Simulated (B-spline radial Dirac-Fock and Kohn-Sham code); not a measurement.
## The free plutonium atom: differential elastic cross section for positrons at 285 eV

Method: relativistic (Dirac) partial waves in the static field of the Dirac-Fock atom, without polarisation or absorption potentials. Computed with a radial atomic solver. Below a few hundred eV the neglected polarisation potential matters, most of all at small angles.

The run's input, task.json:

```json
{"items": [{
  "Z": 94,
  "q": 0,
  "cfg": [[1, 0, 2], [2, 0, 2], [2, 1, 6], [3, 0, 2], [3, 1, 6], [3, 2, 10], [4, 0, 2], [4, 1, 6], [4, 2, 10], [4, 3, 14], [5, 0, 2], [5, 1, 6], [5, 2, 10], [5, 3, 6], [6, 0, 2], [6, 1, 6], [7, 0, 2]],
  "A": 244,
  "rrms": 5.8948,
  "do": "elastic",
  "energies": [[285.0, 1]],
  "theta": [0, 0.5, 1, 2, 4, 8, 12, 16, 24, 32, 45, 60, 75, 90, 105, 120, 135, 150, 165, 180]
}]}
```

Run with: `python xray2_run.py task.json out`

| θ (°) | dσ/dΩ (a₀²/sr) |
| --- | --- |
| 0 | 241 |
| 0.5 | 240 |
| 1 | 236 |
| 2 | 221 |
| 4 | 173 |
| 8 | 77.3 |
| 12 | 31.4 |
| 16 | 14.5 |
| 24 | 4.60 |
| 32 | 2.15 |
| 45 | 0.975 |
| 60 | 0.496 |
| 75 | 0.298 |
| 90 | 0.201 |
| 105 | 0.148 |
| 120 | 0.117 |
| 135 | 0.0985 |
| 150 | 0.0874 |
| 165 | 0.0814 |
| 180 | 0.0795 |

Task: What integrated cross sections go with this distribution?

Result: The total elastic cross section is 22.0 a₀², the first transport cross section 2.86 a₀² and the second, weighted with (3/2) sin²θ, 5.01 a₀². The mean deflection is ⟨1 − cos θ⟩ = 0.130, and 3.6 % of the collisions scatter beyond 90°.

Phase shifts modulo π (rad) for κ = −1 to −5: -1.056, 0.140, 1.010, -1.516, -1.087.
